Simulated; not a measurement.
Cost and result for the atomization energy of CH6BrGaSi (`C[SiH2][GaH][Br]`) (10 atoms, 9 bonds).

```xyz
10

C    -0.441    1.481    0.175
Si   -0.700   -0.350    0.472
Ga    1.045   -1.658   -0.544
Br    2.628   -0.385   -1.662
H    -0.430    1.698   -0.895
H    -1.238    2.065    0.640
H     0.515    1.805    0.590
H    -0.723   -0.659    1.931
H    -2.006   -0.805   -0.088
H     1.350   -3.192   -0.619
```

The species carries charge 0 and has multiplicity 1. Correlated methods include outer-core shells of Br, Ga, which these sets cover unevenly. Scalar relativity is left out up to krypton. All single points use the PBE0-D4/def2-TZVP geometry. It is one conformer, not always the lowest. Program: an electronic-structure code. All runs use 4 threads of an AMD EPYC 7B13 on a shared host. Times are those of one run each, without the atoms' runs, and a repeat can differ threefold. Electronic energies, without spin–orbit coupling; frozen cores. CCSD(T)/CBS adds CCSD(T) − MP2 in def2-TZVPP to the MP2 limit, and its time is that of the two runs behind it. T1 = 0.011. With those shells the extrapolation isn't a true limit. HSE06 is the plane-wave form, built on full-range PBE exchange.

CCSD(T)/CBS is a level of theory with its own doubt, some kJ/mol a heavy atom from the limit and from the frozen cores, so smaller differences don't rank the functionals.

| level | functions | wall time |
| --- | --- | --- |
| revPBE-D4/def2-TZVPP | 253 | 2.1 s |
| PBE-D4/def2-TZVPP (with forces) | 253 | 2.5 s |
| PBE0-D4/def2-TZVPP | 253 | 3.9 s |
| BHLYP-D4/def2-TZVPP | 253 | 4 s |
| HSE06-D4/def2-TZVPP | 253 | 4.2 s |
| CAM-B3LYP-D4/def2-TZVPP | 253 | 4.6 s |
| r2SCANh-D4/def2-TZVPP | 253 | 6 s |
| PBE-QIDH/def2-TZVPP | 253 | 6.5 s |
| CCSD(T)/def2-SVP | 126 | 10 s |
| ωB97M-V/def2-TZVPP (with forces) | 253 | 13 s |
| MP2/def2-QZVPP | 485 | 24 s |
| CCSD(T)/def2-TZVPP | 253 | 3.4 min |
| CCSD(T)/CBS(def2) | – | 3.8 min |

Problem. What atomization energy does each give, and how far from CCSD(T)/CBS? (Best estimate.)

Solution. Computed: 
| level | atomization (kJ/mol) | difference from CCSD(T)/CBS | per bond |
| --- | --- | --- | --- |
| revPBE-D4/def2-TZVPP | 3008.4 | -72.3 | -8.0 |
| PBE-D4/def2-TZVPP (with forces) | 3066.1 | -14.6 | -1.6 |
| PBE0-D4/def2-TZVPP | 3057.6 | -23.1 | -2.6 |
| BHLYP-D4/def2-TZVPP | 3018.1 | -62.6 | -7.0 |
| HSE06-D4/def2-TZVPP | 3058.9 | -21.8 | -2.4 |
| CAM-B3LYP-D4/def2-TZVPP | 3061.9 | -18.8 | -2.1 |
| r2SCANh-D4/def2-TZVPP | 3075.4 | -5.3 | -0.6 |
| PBE-QIDH/def2-TZVPP | 3059.5 | -21.2 | -2.4 |
| CCSD(T)/def2-SVP | 2900.5 | -180.2 | -20.0 |
| ωB97M-V/def2-TZVPP (with forces) | 3059.4 | -21.3 | -2.4 |
| MP2/def2-QZVPP | 3058.8 | -21.9 | -2.4 |
| CCSD(T)/def2-TZVPP | 3014.0 | -66.7 | -7.4 |
| CCSD(T)/CBS(def2) | 3080.7 | 0.0 | 0.0 |

In def2-TZVPP, CCSD(T) changes the Hartree–Fock value by +674.1 kJ/mol (the triples alone add +33.8 kJ/mol) and MP2 changes it by +680.3 kJ/mol; breaking electron pairs costs correlation energy, which Hartree–Fock lacks. The D4 term adds +38.7 kJ/mol with B3LYP and +20.6 kJ/mol with PBE0; it sums over pairs of atoms, weighted by their polarisabilities, and B3LYP, whose exchange is more repulsive, gets the larger term. Leaving LDA and LC-ωPBE aside and taking each functional with its dispersion term where it has one, the values, not all of them listed here, spread over 76.7 kJ/mol, from revPBE-D4 to B97M-V. LDA lies +379.4 kJ/mol from PBE without D4, its usual overbinding.

B3LYP here is the variant with VWN-RPA as its local correlation; programs differ in this.
